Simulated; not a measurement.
All-electron atom: the francium ion Fr+ in [Rn].

All-electron calculation, scalar-relativistic Kohn-Sham, BLYP, spin-polarised, spherical densities, finite nucleus; Fermi nuclear charge, rms radius 5.6951 fm. Program: a radial shooting solver on a logarithmic mesh with Libxc functionals.

Energy parts (Ry):
part                        energy
total                  -48498.8153
kinetic                 55788.8434
electron-nucleus      -121744.9200
Hartree                 18314.7716
exchange-correlation     -857.5103

Orbitals (lengths in bohr, moments of r in powers of bohr; r(90%) holds 90 % of the orbital's charge):
orbital  occ.  eigenvalue (Ry)      <r>   <1/r>  r(90%)       <r^4>
1s          2        -7447.089  0.01480   111.3  0.0273   2.624e-07
2s          2        -1362.840  0.06222   26.21  0.0970  0.00003690
2p          6        -1152.700  0.05718   22.50  0.0934  0.00003193
3s          2        -336.4564   0.1605   9.697   0.236    0.001310
3p          6        -277.2016   0.1635   8.639   0.245    0.001506
3d         10        -221.1836   0.1484   8.065   0.230    0.001158
4s          2        -81.65990   0.3503   4.207   0.501     0.02747
4p          6        -62.25618   0.3751   3.747   0.542     0.03739
4d         10        -41.18966   0.3914   3.380   0.580     0.04838
4f         14        -18.31979   0.3972   3.019   0.622     0.06424
5s          2        -16.65864   0.7498   1.842    1.06      0.5592
5p          6        -10.92281   0.8474   1.589    1.21      0.9434
5d         10         -4.60764    1.034   1.272    1.52       2.345
6s          2         -2.46546    1.759  0.7390    2.52       17.74
6p          6         -1.26594    2.244  0.5697    3.29       50.62
7s          0         -0.44502    4.671  0.2668    6.73       884.5

The highest occupied level is 6p at -17.224 eV. The electron density at the nucleus is 4.461e+06 e/bohr^3 (large components only). The density falls to 0.001 e/bohr^3 at r = 4.22 bohr.

The run behind this took 0.35 s (wall time) on one thread (processor not recorded).
